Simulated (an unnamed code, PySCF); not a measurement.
H6BN, charge +1, doublet, at a GFN2-xTB geometry (a state made from the parent by changing its charge; the spin is typed, not shown lowest). Base run: PySCF with CASSCF(3,4)/def2-SVP.

The PySCF input:
```python
from pyscf import gto, scf, mcscf
import numpy

mol = gto.M(
    atom='''
B    -0.85051203    0.06525178   -0.06216762
N     0.70357850   -0.08009044    0.02427321
H    -1.30954677   -0.64628740   -0.87230335
H    -1.20459559    1.22132277   -0.09425435
H    -1.37603601    0.05512166    1.02715637
H     0.95331946   -1.04940407    0.24390669
H     1.13826137    0.52765231    0.72274386
H     1.12610821    0.12596886   -0.88632359
''',
    basis='def2-svp',
    charge=1,
    spin=1,
    verbose=4,
)

mf = scf.ROHF(mol)
mf.kernel()
mc = mcscf.CASSCF(mf, 4, 3)
mc.fix_spin_(ss=0.75)
mc.kernel()
occ = numpy.linalg.eigvalsh(mc.fcisolver.make_rdm1(mc.ci, mc.ncas, mc.nelecas))[::-1]
ss = mc.fcisolver.spin_square(mc.ci, mc.ncas, mc.nelecas)[0]
print('natural occupations', occ.round(4), ' <S^2>', round(ss, 4))
```

Programs used: unnamed code, PySCF; a row that names a program was run with it.

Each row names what was changed in the base input (with any setting that the change needs).

```
change                                            ΔE vs base (mEh)       natural occupations  <S^2> of the state        outcome
------------------------------------------------  ----------------  ------------------------  ------------------  -------------
base                                                         0.000       1.98 1.00 0.01 0.01                0.75      converged
conv_tol = 1e-5                                              0.000       1.98 1.00 0.01 0.01                0.75      converged
active space = 7 electrons, 5 orbitals                       3.847  2.00 2.00 1.99 1.00 0.01                0.75      converged
active space = 7 electrons, 7 orbitals                  (withheld)                (withheld)                0.75      converged
code = unnamed                                               -6.151                         -                   -      converged
active space = 5 electrons, 5 orbitals                  (withheld)                (withheld)                0.75      converged
active space = 7 electrons, 6 orbitals                           -                         -                   -  not converged
orbitals = fixed (CASCI)                                    18.804       2.00 1.00 0.00 0.00                0.75      converged
fix_spin_ = off                                             -6.151       1.97 1.00 0.01 0.01                0.75      converged
solver = newton                                             -1.022       1.98 1.00 0.01 0.00                0.75      converged
orbitals = fixed (CASCI); correction = SC-NEVPT2        (withheld)       2.00 1.00 0.00 0.00                0.75      converged
```

Task: What belongs in the gaps?

Result: 
- active space = 7 electrons, 7 orbitals, ΔE vs base (mEh): -51.568
- active space = 7 electrons, 7 orbitals, natural occupations: 1.98 1.98 1.98 1.00 0.02 0.02 0.02
- active space = 5 electrons, 5 orbitals, ΔE vs base (mEh): -20.343
- active space = 5 electrons, 5 orbitals, natural occupations: 1.98 1.98 1.00 0.02 0.02
- orbitals = fixed (CASCI); correction = SC-NEVPT2, ΔE vs base (mEh): -264.6

Active orbitals are taken around the Fermi level unless the row says otherwise; CASSCF can end in different local minima, and two programs can end on different orbitals. State-averaged rows give the lowest state.

Open shells are given as the SCF converged; they aren't shown to be the lowest states, and a large step between rows can be another state.
